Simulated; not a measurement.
Name a neutral molecule of B, C, O and H with LUMO energy (ωB97M-V/def2-TZVPP) between 0.05 and 0.35 eV and LUMO energy (PBE0/def2-TZVPP) between -1.75 and -1.45 eV (PBE0-D4/def2-TZVP geometry).

`BBCOC` (0.20 eV, -1.70 eV); `BC1CO1` (0.32 eV, -1.60 eV); `BCC(B)O` (0.21 eV, -1.71 eV); `BCC(C)=O` (0.26 eV, -1.67 eV). Other molecules can fit too; these were computed, each in one conformer that needn't be the lowest.

Wall-clock times of runs on species here: PBE0-D4/def2-TZVP vibrational analysis (2 runs), 77 s to 2.3 min each. They ran on 2 to 4 threads of AMD EPYC 7R43 (where recorded). Some shared hosts; development build.
